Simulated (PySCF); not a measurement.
Work out the structure from these simulated measurements.

Elements present: C, H, O and S. Monoisotopic mass: 124.0194 u.

| Item | Value |
| --- | --- |
| 1H NMR | chemical shifts (computed TMS as zero) by class: 3.99 (3 H), 2.73 (2 H), 1.42 (3 H) ppm [GIAO PBE0/pcSseg-1] |
| 13C NMR | chemical shifts (computed TMS as zero) by class: 54.5 (1 C), 51.6 (1 C), 10.2 (1 C) ppm [GIAO PBE0/pcSseg-1] |
| NMR, other nuclei | isotropic shieldings of nuclei other than C and H, by class: 123 (2 O), 182 (1 O), 179 (1 S) ppm [GIAO PBE0/pcSseg-1] |
| UV, first state | lowest singlet excitation: 8.50 eV (146 nm, f = 0.018) [TDDFT CAM-B3LYP/def2-SVPD] |
| Dipole | 4.72 D [CAM-B3LYP/def2-SVPD] |
| UV, strongest line | among the 8 lowest singlet transitions: S8 at 9.36 eV (132 nm, f = 0.050) [TDDFT CAM-B3LYP/def2-SVPD] |
| Rotational structure | rotational constants A, B, C: 2.917, 2.146, 1.713 GHz [GFN2-xTB] |
| Triplet | lowest triplet excitation (Tamm–Dancoff): 8.11 eV [TDA CAM-B3LYP/def2-SVPD] |

Gas-phase values; electronic properties from PySCF, density fitting. Levels stand in brackets. The structure is a single GFN2-xTB conformer in the gas phase; no vibrational or solvent corrections. Each NMR value is the plain mean over a class of atoms that symmetry, rotation or inversion makes alike.

Q: Which formula fits the mass and the elements?

A: C3H8O3S (calculated 124.0194). No other formula that holds each of these elements comes within 0.0003 u with a fitting electron parity and a possible valence count.

Q: Propose a structure and show how it fits.

A: Numbering: `[CH3:1][CH2:2][S:3](=[O:4])(=[O:5])[O:6][CH3:7]`. 3 carbons fall into 3 classes; from least to most shielded: methoxy carbon [C7] (54.5 ppm), sp3 carbon bound to sulfur [C2] (51.6 ppm), methyl carbon [C1] (10.2 ppm). Hydrogen classes from least to most shielded: 3 H on a methoxy carbon, C7 (3.99 ppm, a mean of values up to 1.2 ppm apart in this geometry), 2 H on an sp3 carbon bound to sulfur, C2 (2.73 ppm), 3 H on a methyl carbon, C1 (1.42 ppm, a mean of values up to 0.5 ppm apart in this geometry). The other shieldings belong to: 123 ppm, sulfonyl oxygen [O4/O5]; 182 ppm, oxygen bonded to C and S [O6]; 179 ppm, sulfonyl sulfur [S3]. The optimised geometry has point group C1 and is an asymmetric top. Structure: methyl ethanesulfonate, `CCS(=O)(=O)OC`. Computed isomers that give other values at the same levels: `CC(C)S(=O)(=O)O` (13C chemical shifts (computed TMS as zero) by class: 63.1 (1 C), 16.8 (2 C) ppm); `CCCS(=O)(=O)O` (rotational constant A: 3.956 GHz; this holds for the one conformer computed). The assignments are read from this structure; whether some other isomer fits the data as well wasn't checked.

The values belong to the conformer `[CH3:1][CH2:2][S:3](=[O:4])(=[O:5])[O:6][CH3:7]`: C1–C2–S3–O4 177°, C2–S3–O6–C7 86°.

Timing: 4 timed runs behind this (inputs of 15 atoms) took 16 to 63 s of wall time each, on one thread (processor not recorded). Among them: PBE0/pcSseg-1 NMR shielding (2 runs), 16 to 18 s each; TDDFT CAM-B3LYP/def2-SVPD, 63 s. Each time covers all that its run computed.
